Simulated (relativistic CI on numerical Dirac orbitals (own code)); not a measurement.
## Line list: Forbidden lines, Fl⁶⁴⁺

Calculated at this level of theory: Dirac-Coulomb-Breit CI, orbitals from a KLI potential per configuration, model QED (radiative potential, 1s self-energy scaled to tabulated hydrogen-like ionisation energies up to Z = 110 and extrapolated), unscaled Slater integrals (own radial code, finite nucleus).

Configurations in the expansion (outside the closed core [Ar] 3d10): 4s²4p⁶4d¹⁰4f⁴, 4s²4p⁶4d⁹4f⁵, 4s²4p⁶4d¹⁰4f³5s, 4s²4p⁵4d¹⁰4f⁵, 4s²4p⁶4d¹⁰4f²5s², 4s²4p⁶4d¹⁰4f³5p, 4s²4p⁶4d⁹4f⁴5s, 4s4p⁶4d¹⁰4f⁵, 4s²4p⁶4d¹⁰4f²5s5p, 4s²4p⁶4d¹⁰4f³5d, 4s²4p⁶4d⁹4f³5s², 4s²4p⁶4d¹⁰4f²5s5d, 4s²4p⁶4d¹⁰4f²5p², 4s²4p⁶4d¹⁰4f³5f, 4s²4p⁶4d¹⁰4f³5g, 4s²4p⁶4d¹⁰4f²5p5d, 4p⁶4d¹⁰4f⁶, 4s²4p⁶4d¹⁰4f³6s, 4s²4p⁵4d¹⁰4f³5s², 4s²4p⁶4d¹⁰4f³6d. Levels of other configurations are missing.

```
λ vac (Å)                   Lower                   Upper  Type   A (s⁻¹)        gf  Branching (%)
   229.20   4s²4p⁶4d¹⁰4f⁴ ⁵I5 [4]  4s²4p⁶4d¹⁰4f⁴ ⁵I5 [26]    M1  3.94e+05  3.41e-05           21.7
   229.30   4s²4p⁶4d¹⁰4f⁴ ⁵I5 [4]  4s²4p⁶4d¹⁰4f⁴ ³H4 [25]    M1  3.88e+05  2.76e-05           16.6
   231.91   4s²4p⁶4d¹⁰4f⁴ ³K6 [7]  4s²4p⁶4d¹⁰4f⁴ ³I6 [34]    M1  3.42e+05  3.59e-05           47.7
   240.35   4s²4p⁶4d¹⁰4f⁴ ³H4 [1]  4s²4p⁶4d¹⁰4f⁴ ³G3 [10]    M1  3.93e+05  2.38e-05           93.3
   245.30   4s²4p⁶4d¹⁰4f⁴ ³L7 [8]  4s²4p⁶4d¹⁰4f⁴ ³L8 [32]    M1  3.77e+05  5.78e-05           97.9
   248.98   4s²4p⁶4d¹⁰4f⁴ ⁵I4 [5]  4s²4p⁶4d¹⁰4f⁴ ⁵I5 [26]    M1  1.13e+06  1.16e-04           62.4
   249.10   4s²4p⁶4d¹⁰4f⁴ ⁵I4 [5]  4s²4p⁶4d¹⁰4f⁴ ³H4 [25]    M1  1.39e+06  1.16e-04           59.3
   252.45   4s²4p⁶4d¹⁰4f⁴ ³M8 [9]  4s²4p⁶4d¹⁰4f⁴ ³M9 [29]    M1  8.09e+05  1.47e-04          100.0
   253.69   4s²4p⁶4d¹⁰4f⁴ ⁵F1 [6]  4s²4p⁶4d¹⁰4f⁴ ⁵F2 [27]    M1  1.13e+06  5.43e-05           58.7
   262.24   4s²4p⁶4d¹⁰4f⁴ ³H4 [1]   4s²4p⁶4d¹⁰4f⁴ ⁵I4 [5]    M1  1.03e+06  9.57e-05           99.9
   263.75   4s²4p⁶4d¹⁰4f⁴ ⁵I5 [4]  4s²4p⁶4d¹⁰4f⁴ ⁵I6 [22]    M1  2.19e+06  2.97e-04           91.1
   265.05  4s²4p⁶4d¹⁰4f⁴ ⁵G2 [11]  4s²4p⁶4d¹⁰4f⁴ ³G3 [28]    M1  1.02e+06  7.54e-05           56.9
   272.53   4s²4p⁶4d¹⁰4f⁴ ³F2 [2]  4s²4p⁶4d¹⁰4f⁴ ³F3 [12]    M1  1.31e+06  1.02e-04           95.9
   272.69  4s²4p⁶4d¹⁰4f⁴ ³G3 [10]  4s²4p⁶4d¹⁰4f⁴ ³H4 [25]    M1  5.32e+05  5.34e-05           22.7
   276.59   4s²4p⁶4d¹⁰4f⁴ ³L7 [8]  4s²4p⁶4d¹⁰4f⁴ ³M8 [24]    M1  3.72e+05  7.25e-05           32.0
   279.58   4s²4p⁶4d¹⁰4f⁴ ³M8 [9]  4s²4p⁶4d¹⁰4f⁴ ³M8 [24]    M1  7.92e+05  1.58e-04           68.0
   279.91   4s²4p⁶4d¹⁰4f⁴ ³F2 [2]  4s²4p⁶4d¹⁰4f⁴ ⁵G2 [11]    M1  5.87e+05  3.45e-05           99.9
   281.80   4s²4p⁶4d¹⁰4f⁴ ³K6 [7]  4s²4p⁶4d¹⁰4f⁴ ⁵I7 [23]    M1  7.62e+05  1.36e-04           59.8
   286.34   4s²4p⁶4d¹⁰4f⁴ ³L7 [8]  4s²4p⁶4d¹⁰4f⁴ ⁵I7 [23]    M1  5.04e+05  9.29e-05           39.5
   288.47   4s²4p⁶4d¹⁰4f⁴ ³H4 [1]   4s²4p⁶4d¹⁰4f⁴ ⁵I5 [4]    M1  1.36e+06  1.86e-04          100.0
```

Terms are leading LS components. Brackets give the number of a level in order of energy, since labels repeat. The list gives strong lines, with weight on those to low levels, among the lowest 400 of 9864 levels, so that lines to higher ones, which can be the strongest, are missing. Levels whose partners in the same complex of configurations lie outside the list can be far off, and so can their lines. Rates are taken at the computed energies, electric ones in the length gauge.

At this charge energies of transitions that change n are usually good to better than 1 %, and those within a shell (Δn = 0) to a few per cent.

LS names give the leading component of a level, which can be under half, so a name can repeat, a term be missing and a line seem to break the LS rules.

Time and hardware: the run behind this took 12 s on one thread (processor not recorded).
